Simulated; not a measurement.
Species: the astatine ion At76+. Configuration: [He] 2s2 2p5.

Calculated with a radial shooting solver on a logarithmic mesh with Libxc functionals: scalar-relativistic Kohn-Sham, PBEsol, spin-polarised, spherical densities, finite nucleus; open shells are filled with parallel spins first (spin-orbit coupling, left out, can overturn this in heavy ions); Fermi nuclear charge, rms radius 5.5391 fm.

Energy parts (eV):
part                      energy
total                 -388379.18
kinetic                466555.96
electron-nucleus      -872780.86
Hartree                 21760.69
exchange-correlation    -3914.98

Orbitals (lengths in bohr, moments of r in powers of bohr; <r^-3> diverges for s and p1/2; r(90%) holds 90 % of the orbital's charge):
| orbital | occ. | eigenvalue (eV) | <r^-3> | <r> | <1/r> | r(90%) |
|---|---|---|---|---|---|---|
| 1s up | 1 | -103755.0 | - | 0.01527 | 107.3 | 0.0281 |
| 1s down | 1 | -103736.4 | - | 0.01527 | 107.3 | 0.0281 |
| 2s up | 1 | -24713.84 | - | 0.06315 | 25.72 | 0.0980 |
| 2s down | 1 | -24685.42 | - | 0.06318 | 25.71 | 0.0981 |
| 2p up | 3 | -22195.99 | 35800 | 0.05741 | 22.30 | 0.0934 |
| 2p down | 2 | -22163.12 | 35770 | 0.05745 | 22.29 | 0.0934 |

The highest occupied level is 2p down at -22163 eV. Spin moment in Bohr magnetons: 1. For comparison, the ionisation energy in NIST's Atomic Spectra Database is 21600 eV (theoretical). In exact Kohn-Sham theory the highest level is minus the ionisation energy, but local and semilocal functionals leave it too shallow, through self-interaction and a potential that decays too fast; potentials with the right tail come closer. The density falls to 0.001 e/bohr^3 at r = 0.27 bohr.

Run time: the calculation behind this took 0.1 s of wall time on one thread (processor not recorded).
